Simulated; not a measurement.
Results of a calculation; reference values are marked as such.
Problem. Coulomb parameter of the 6d shell of the dubnium ion Db3+ in the model configuration [Rn] 5f14 6d1 7p1, as a second difference U = [E(n + 1) + E(n - 1) - 2 E(n)] / (1)^2 with all orbitals relaxed. "Bare": the charge of the atom changes with n. "Screened": the 7p shell takes up the change at fixed total charge, which measures U(6d,6d) + U(7p,7p) - 2 U(6d,7p). Code: a radial shooting solver on a logarithmic mesh with Libxc functionals. Model: scalar-relativistic Kohn-Sham, PBE, spin-unpolarised, spherical densities, point nucleus. Estimate both.

Solution. U(bare) = 10.459 eV, U(screened by 7p) = 1.142 eV, against the Slater integral F0(6d,6d) = 12.232 eV with frozen orbitals.

Time and hardware: 5 timed runs behind this took 0.3 to 0.31 s of wall time each (median 0.31 s), on one thread (processor not recorded).
